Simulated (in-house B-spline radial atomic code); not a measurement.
Radial electron density of the hassium ion Hs⁸⁺, [Xe] 4f14 5d9 5f14 6s2 6p6 8s1. Method: Dirac-Hartree-Fock, average of configuration, Fermi nucleus of rms radius 5.96664 fm. Calculated with a B-spline radial code for spherical atoms.

Columns: r (bohr), 4πr²n(r) (electrons per bohr), bar.

```
0.000185    7.118 #
0.000234    9.952 ##
0.000297    13.75 ###
0.000375     18.6 ####
0.000475    24.97 #####
0.000601    33.07 #######
 0.00076    43.27 #########
0.000962    55.97 ###########
 0.00122    71.53 ##############
 0.00154    89.46 ##################
 0.00195      110 ######################
 0.00247      132 ###########################
 0.00312    153.5 ###############################
 0.00395    172.2 ###################################
   0.005    184.9 #####################################
 0.00633    188.9 ######################################
 0.00801    183.3 #####################################
  0.0101    171.5 ###################################
  0.0128    160.9 #################################
  0.0162      162 #################################
  0.0205    179.4 ####################################
   0.026    204.9 ##########################################
  0.0329    217.2 ############################################
  0.0416    203.4 #########################################
  0.0526    181.1 #####################################
  0.0666    185.5 ######################################
  0.0843    213.6 ###########################################
   0.107      211 ###########################################
   0.135    167.5 ##################################
   0.171    149.9 ##############################
   0.216    168.5 ##################################
   0.274    145.1 #############################
   0.346    87.74 ##################
   0.438    65.33 #############
   0.554     65.1 #############
   0.701    51.54 ##########
   0.888    33.08 #######
    1.12    18.83 ####
    1.42    8.109 ##
     1.8    2.222 
    2.28   0.2655 
    2.88   0.3102 
    3.64   0.4846 
    4.61   0.1818 
    5.84  0.01796 
    7.38 0.0004212 
    9.34 1.591e-06 
    11.8 9.649e-10
```

On this grid the curve has 5 maxima, near 0.00633, 0.0329, 0.0843, 0.216, 3.64 bohr.

The 5d5/2 radial function P(r) = rR(r), positive near the nucleus, with its small component Q(r) (sign convention: Q ≈ (P' + κP/r)/2c):

```json
{"r (bohr)": "0.00395", "P": "0.001685", "Q": "-0.0002233"}
{"r (bohr)": "0.00633", "P": "0.00607", "Q": "-0.0008011"}
{"r (bohr)": "0.0101", "P": "0.02056", "Q": "-0.002703"}
{"r (bohr)": "0.0162", "P": "0.06518", "Q": "-0.008551"}
{"r (bohr)": "0.026", "P": "0.1815", "Q": "-0.0239"}
{"r (bohr)": "0.0416", "P": "0.405", "Q": "-0.05451"}
{"r (bohr)": "0.0666", "P": "0.6141", "Q": "-0.09044"}
{"r (bohr)": "0.107", "P": "0.3303", "Q": "-0.08308"}
{"r (bohr)": "0.171", "P": "-0.5928", "Q": "-0.001008"}
{"r (bohr)": "0.274", "P": "-0.6254", "Q": "0.05355"}
{"r (bohr)": "0.438", "P": "0.9465", "Q": "0.002795"}
{"r (bohr)": "0.701", "P": "1.36", "Q": "-0.02846"}
{"r (bohr)": "1.12", "P": "0.4437", "Q": "-0.009761"}
{"r (bohr)": "1.8", "P": "0.03587", "Q": "-0.0007282"}
```

The calculation behind this needed 1.8 s (wall time) on one thread (processor not recorded).
